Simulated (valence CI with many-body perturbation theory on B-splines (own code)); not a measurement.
Level structure of Db XXIII

Calculated by valence CI with perturbative core correlation (CI+MBPT): five valence electrons over a frozen Dirac-Fock core [Xe] 4f14 5d10, radial functions for each j: 7 s, 7 p, 7 d, 7 f, 4 g, 2 h, with the one-electron correlation potential Σ1 (screened to all orders), the two-electron term Σ2, the three-electron term Σ3, Breit, model QED; selected single and double excitations, second order for the rest, scaled by the run's own slope (own B-spline code, finite nucleus).

No measured levels were compared; by estimate terms of the open shell hold to a few per cent of their energy, and close levels can change places; configurations with another count of f electrons can be misplaced by thousands of cm⁻¹. Among the levels kept, up to 1200 cm⁻¹ of a level comes from second order outside the variational space, and about a tenth of that is noise between levels of different J, which matters for small intervals. The start configuration was taken from a lighter ion of the sequence.

Levels 91 to 135 of 209, with energies above the lowest level, (5f5/2^3 6s^2) J=9/2. "Leading %" is the weight of the configuration and term that name the level; weights of strongly mixed levels are sums over their largest components and can fall short. In the jj column 3d3/2^4 stands for four electrons in 3d with j = 3/2.

| No. | Configuration | Term | J | E (cm⁻¹) | Leading % | Leading jj | g |
| --- | --- | --- | --- | --- | --- | --- | --- |
| 91 | 5f4 6s | 4M | 15/2 | 203730 | 32 | 5f5/2^2 5f7/2^2 6s (96 %) | 1.017 |
| 92 | 5f2 6s2 6p | 4G° | 5/2 | 204860 | 52 | 5f5/2^2 6s^2 6p1/2 (95 %) | 0.746 |
| 93 | 5f4 6s | 4M | 19/2 | 205200 | 61 | 5f5/2^2 5f7/2^2 6s (96 %) | 1.093 |
| 94 | 5f2 6s2 6p | 2G° | 7/2 | 205420 | 40 | 5f5/2^2 6s^2 6p1/2 (96 %) | 0.849 |
| 95 | 5f4 6s | 4G | 7/2 | 205850 | 40 | 5f5/2^2 5f7/2^2 6s (75 %) | 0.945 |
| 96 | 5f4 6s | 4H | 11/2 | 205960 | 36 | 5f5/2^2 5f7/2^2 6s (46 %) | 1.046 |
| 97 | 5f4 6s | 2P | 1/2 | 206110 | 37 | 5f5/2^3 5f7/2 6s (65 %) | 0.908 |
| 98 | 5f4 6s | 4F | 3/2 | 206170 | 43 | 5f5/2^2 5f7/2^2 6s (87 %) | 0.530 |
| 99 | 5f4 6s | 4F | 5/2 | 206500 | 48 | 5f5/2^2 5f7/2^2 6s (87 %) | 0.963 |
| 100 | 5f4 6s | 4H | 7/2 | 206600 | 24 | 5f5/2^3 5f7/2 6s (57 %) | 1.065 |
| 101 | 5f4 6s | 4L | 17/2 | 207740 | 53 | 5f5/2^2 5f7/2^2 6s (93 %) | 1.065 |
| 102 | 5f4 6s | 4H | 11/2 | 209080 | 23 | 5f5/2^2 5f7/2^2 6s (50 %) | 1.019 |
| 103 | 5f4 6s | 4F | 9/2 | 209800 | 26 | 5f5/2^2 5f7/2^2 6s (85 %) | 1.112 |
| 104 | 5f4 6s | 4I | 13/2 | 209810 | 50 | 5f5/2^2 5f7/2^2 6s (90 %) | 1.110 |
| 105 | 5f4 6s | 4F | 3/2 | 211390 | 30 | 5f5/2^2 5f7/2^2 6s (78 %) | 1.070 |
| 106 | 5f4 6s | 2L | 15/2 | 211470 | 39 | 5f5/2^2 5f7/2^2 6s (80 %) | 1.007 |
| 107 | 5f4 6s | 4G | 9/2 | 211520 | 21 | 5f5/2^2 5f7/2^2 6s (48 %) | 1.048 |
| 108 | 5f4 6s | 4F | 3/2 | 211840 | 38 | 5f5/2^2 5f7/2^2 6s (89 %) | 1.103 |
| 109 | 5f4 6s | 4F | 5/2 | 213560 | 26 | 5f5/2^3 5f7/2 6s (50 %) | 1.012 |
| 110 | 5f4 6s | 4F | 7/2 | 214440 | 43 | 5f5/2^2 5f7/2^2 6s (76 %) | 1.237 |
| 111 | 5f4 6s | 4M | 17/2 | 214680 | 42 | 5f5/2^2 5f7/2^2 6s (79 %) | 1.021 |
| 112 | 5f2 6s2 6p | 2D° | 3/2 | 214820 | 43 | 5f5/2^2 6s^2 6p1/2 (92 %) | 0.775 |
| 113 | 5f4 6s | 2P | 1/2 | 215640 | 35 | 5f5/2^2 5f7/2^2 6s (79 %) | 0.926 |
| 114 | 5f4 6s | 4G | 5/2 | 216590 | 34 | 5f5/2^2 5f7/2^2 6s (90 %) | 0.936 |
| 115 | 5f4 6s | 4D | 7/2 | 216980 | 22 | 5f5/2^2 5f7/2^2 6s (77 %) | 1.153 |
| 116 | 5f4 6s | 4I | 15/2 | 217440 | 45 | 5f5/2^2 5f7/2^2 6s (91 %) | 1.103 |
| 117 | 5f4 6s | 4H | 9/2 | 217740 | 29 | 5f5/2^2 5f7/2^2 6s (91 %) | 1.061 |
| 118 | 5f4 6s | 2I | 11/2 | 218490 | 30 | 5f5/2^2 5f7/2^2 6s (72 %) | 1.021 |
| 119 | 5f4 6s | 4H | 13/2 | 218510 | 33 | 5f5/2^2 5f7/2^2 6s (57 %) | 1.118 |
| 120 | 5f4 6s | 4D | 3/2 | 219800 | 29 | 5f5/2^3 5f7/2 6s (50 %) | 1.035 |
| 121 | 5f4 6s | 4M | 21/2 | 220420 | 69 | 5f5/2^2 5f7/2^2 6s (83 %) | 1.112 |
| 122 | 5f4 6s | 4H | 13/2 | 220580 | 24 | 5f5/2^2 5f7/2^2 6s (81 %) | 1.123 |
| 123 | 5f4 6s | 4G | 9/2 | 221430 | 21 | 5f5/2^2 5f7/2^2 6s (75 %) | 1.112 |
| 124 | 5f4 6s | 4G | 5/2 | 221570 | 35 | 5f5/2^2 5f7/2^2 6s (81 %) | 0.935 |
| 125 | 5f4 6s | 2G | 9/2 | 222860 | 25 | 5f5/2^2 5f7/2^2 6s (47 %) | 1.090 |
| 126 | 5f4 6s | 4H | 7/2 | 223920 | 34 | 5f5/2^2 5f7/2^2 6s (75 %) | 0.925 |
| 127 | 5f4 6s | 4H | 11/2 | 224080 | 25 | 5f5/2^2 5f7/2^2 6s (82 %) | 1.037 |
| 128 | 5f4 6s | 2K | 13/2 | 226220 | 40 | 5f5/2^2 5f7/2^2 6s (76 %) | 1.038 |
| 129 | 5f4 6s | 4G | 11/2 | 226600 | 22 | 5f5/2^2 5f7/2^2 6s (60 %) | 1.127 |
| 130 | 5f4 6s | 4K | 15/2 | 226600 | 37 | 5f5/2 5f7/2^3 6s (60 %) | 1.061 |
| 131 | 5f4 6s | 4G | 7/2 | 227550 | 49 | 5f5/2^2 5f7/2^2 6s (78 %) | 1.092 |
| 132 | 5f4 6s | 4G | 9/2 | 227770 | 51 | 5f5/2^2 5f7/2^2 6s (64 %) | 1.137 |
| 133 | 5f4 6s | 2M | 17/2 | 229480 | 35 | 5f5/2 5f7/2^3 6s (48 %) | 1.092 |
| 134 | 5f4 6s | 2N | 19/2 | 229560 | 42 | 5f5/2^2 5f7/2^2 6s (83 %) | 1.027 |
| 135 | 5f4 6s | 4H | 7/2 | 230500 | 26 | 5f5/2^2 5f7/2^2 6s (74 %) | 1.046 |

Where two levels of one J and parity lie close, their mixing, g and order are uncertain.

The calculation behind this needed 32 min of wall time on one thread of Intel Xeon at 2.3 GHz. The host was shared with other jobs, which can slow a run.
